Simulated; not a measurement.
Q: Charge is removed step by step from the 4p level of the samarium ion Sm3+, starting from [Xe] 4f5. Level of theory: scalar-relativistic Kohn-Sham, r2SCAN, spin-unpolarised, spherical densities, finite nucleus; meta-GGA in the generalised Kohn-Sham scheme; Fermi nuclear charge, rms radius 5.0819 fm (a radial shooting solver on a logarithmic mesh with Libxc functionals). At the starting occupation the eigenvalue is -283.98 eV. Estimate the energy to remove one whole electron from this level, the eigenvalue at the end, and how far E(n) bends from a straight line.

A: Delta-SCF 295.43 eV; final eigenvalue -307.76 eV; the deviation from the straight line is -2.975 eV at 0.5 electron removed, the largest on the grid computed. Slater's transition state (half an electron removed) gives 295.60 eV. Integrating minus the eigenvalue over the occupation (Janak's theorem) gives 295.69 eV. In this scalar-relativistic scheme the density is built from large components alone, so the theorem holds only approximately. The mean slope of the eigenvalue, de/dn, is 23.8 eV per electron.

Time and hardware: 9 timed runs behind this took 0.11 to 0.13 s of wall time each (median 0.12 s), on one thread (processor not recorded).
